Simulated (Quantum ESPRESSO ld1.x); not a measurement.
Results of a calculation; reference values are marked as such.
These are the eigenvalues of the occupied orbitals of an atom or ion with whole-number occupations (hartree). Level of theory: scalar-relativistic Kohn-Sham, LDA (Slater exchange, VWN5 correlation), spin-polarised, spherical densities, point nucleus (ld1.x of Quantum ESPRESSO 7.5).

orbital  eigenvalue
1s up      -4750.01
1s down    -4749.88
2s up      -1007.70
2s down    -1007.62
2p up      -851.053
2p down    -850.953
3s up      -350.902
3s down    -350.794
3p up      -307.299
3p down    -307.179
3d up      -273.012
3d down    -272.903
4s up      -170.069
4s down    -169.664
4p up      -153.798
4p down    -153.390

Which element is it, and in what charge state? The configuration may be excited. Open shells, if any, are filled with parallel spins first.

Answer. Z = 95, americium, charge +61: Am61+ in [Ar] 3d10 4s2 4p4. The list shows which subshells hold electrons but not how many an open one holds; the 1s level, -4750 hartree, gives Z - s = 97.5 by -(Z - s)^2/2, which with screening and relativity narrows Z to a few neighbours, and the depths of the outer levels then fix element, charge and occupations together.

Timing: the calculation behind this took 0.94 s (wall time) on one thread (processor not recorded).
